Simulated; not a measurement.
Values are calculated unless marked as measured or tabulated.
The mean radii <r> (bohr) of the occupied orbitals of an atom or ion are listed with their occupations. Code: a radial shooting solver on a logarithmic mesh with Libxc functionals. Model: non-relativistic Kohn-Sham, TPSS, spin-polarised, spherical densities, point nucleus; meta-GGA in the generalised Kohn-Sham scheme.

| orbital | occ. | <r> |
|---|---|---|
| 1s up | 1 | 0.01661 |
| 1s down | 1 | 0.01661 |
| 2s up | 1 | 0.06944 |
| 2s down | 1 | 0.06943 |
| 2p up | 3 | 0.05857 |
| 2p down | 3 | 0.05857 |
| 3s up | 1 | 0.1696 |
| 3s down | 1 | 0.1696 |
| 3p up | 3 | 0.1607 |
| 3p down | 3 | 0.1606 |
| 3d up | 5 | 0.1390 |
| 3d down | 5 | 0.1390 |
| 4s up | 1 | 0.3254 |
| 4s down | 1 | 0.3257 |
| 4p up | 3 | 0.3200 |

Name the element and its charge. Open shells, if any, are filled with parallel spins first.

Answer. Z = 91, protactinium, charge +58: Pa58+ in [Ar] 3d10 4s2 4p3. The 1s radius gives Z: for a bare nucleus <r> = 1.5/Z, 0.01648 bohr for Z = 91, and screening makes it slightly larger (0.01661 here). The occupations add up to 33, and the charge is Z minus that.

Run time: the run behind this took 0.18 s of wall time on one thread (processor not recorded).
